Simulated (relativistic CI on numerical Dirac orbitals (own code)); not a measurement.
**Ions with 58 electrons, Pt XXI to Bk XL**

Method of calculation: Dirac-Coulomb-Breit CI, separate exchange-only KLI orbitals for each configuration, QED by a radiative potential, unscaled Slater integrals (own radial code, finite nucleus).

Configurations in the expansion (outside the closed core [Kr] 4d10): 4f¹⁰5s², 4f¹², 4f⁴5s²5p⁶, 4f¹¹5s, 4f¹¹6s. The list is cut by size and lacks configurations that can hold low levels.

Energies above each ion's lowest level, in eV. Levels are followed by their leading LS label, which can pass from one level to another where the coupling changes.

```
      Ion  4f¹² ³H6  4f¹² ³F4  4f¹² ³H5  4f¹² ³H4  4f¹² ³F3  4f¹² ³P2  4f¹² ¹I6
   Pt XXI         0    1.3598    3.2745    4.4936    4.9559    8.4708    9.8668
  Au XXII         0    1.3937    3.6297    4.9053    5.3695    8.9928    10.422
 Hg XXIII         0    1.4263    4.0101    5.3413     5.808    9.5416    10.998
  Tl XXIV         0    1.4578    4.4169     5.803    6.2727    10.118    11.598
   Pb XXV         0    1.4884    4.8514    6.2915    6.7648    10.724    12.223
  Bi XXVI         0     1.518    5.3146    6.8081    7.2855    11.361    12.874
At XXVIII         0     1.575    6.3321    7.9307    8.4178    12.728    14.259
  Rn XXIX         0    1.6025     6.889    15.105    9.0321    13.461    14.997
   Fr XXX         0    1.6295    7.4796    16.328      9.68    14.229    15.767
  Ra XXXI         0    1.6559    8.1052    17.622    10.363    15.032     16.57
 Ac XXXII         0     1.682    8.7671    18.989    11.082    15.873    17.407
Th XXXIII         0    1.7077    9.4667    20.432     11.84    16.751    18.281
 Pa XXXIV         0    1.7331    10.205    21.953    12.636    17.669    19.192
 Cm XXXIX         0    1.8577    14.532    30.832    17.253    22.893    24.361
    Bk XL         0    1.8825    15.534    32.882    18.313    24.074    25.528
```

The lowest level keeps the configuration 4f¹² and J = 6 throughout.

Between Z = 90 and 97 the energy of 4f¹² ³F4 follows a local power law Z^1.3. For orientation: electrostatic splittings inside a shell grow about linearly with the screened charge, excitations that change n as its square, and fine structure as its fourth power; written in Z itself the exponents are larger, since the screened charge grows faster in proportion.

Cost: 15 timed runs behind this took 0.58 to 0.64 s of wall time each (median 0.6 s), on one thread of Arm Neoverse N1. The hosts were shared, so the times are rough.
